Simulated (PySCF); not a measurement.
Ionisation energy of Es⁸⁶⁺ by level of theory

Es⁸⁶⁺ [Ne] 3s2 3p1 (2P) → Es⁸⁷⁺ [Ne] 3s2 (1S), as a difference of total energies. All numbers are calculated (PySCF 2.14, the spin-free X2C one-electron Hamiltonian (Gaussian nucleus), in an uncontracted even-tempered set (16 s from 32 bohr⁻², ratio 2.5; 13 p from 42 bohr⁻², ratio 2.5; 4 d from 160 bohr⁻², ratio 2.7; 4 f from 240 bohr⁻², ratio 2.7)). Correlated levels: outer shells: 1s2 frozen; virtual orbitals above 40 to 60 times the deepest correlated orbital energy dropped. The calculations carry no spin-orbit coupling.

```json
{"method": "UHF", "ionisation energy (eV)": "12928.0"}
{"method": "LDA", "ionisation energy (eV)": "12928.5"}
{"method": "PBE", "ionisation energy (eV)": "12931.9"}
{"method": "PBE0", "ionisation energy (eV)": "12931.2"}
{"method": "r2SCAN", "ionisation energy (eV)": "12931.4"}
{"method": "PBEsol", "ionisation energy (eV)": "12929.8"}
{"method": "MN15", "ionisation energy (eV)": "12956.2"}
{"method": "MP2 (outer shells)", "ionisation energy (eV)": "12928.9"}
{"method": "SCS-MP2 (outer shells)", "ionisation energy (eV)": "12928.8"}
```

A first-order spin-orbit estimate (lowest level to lowest level, LS coupling) adds 884.9 eV.

Breit and QED terms and the two-electron picture change are absent.

First order in ζ underestimates the shift of j = l − 1/2 levels at high Z.

For comparison: 14030 ± 240 eV (theoretical estimate listed by NIST; NIST Atomic Spectra Database, ionization energies).
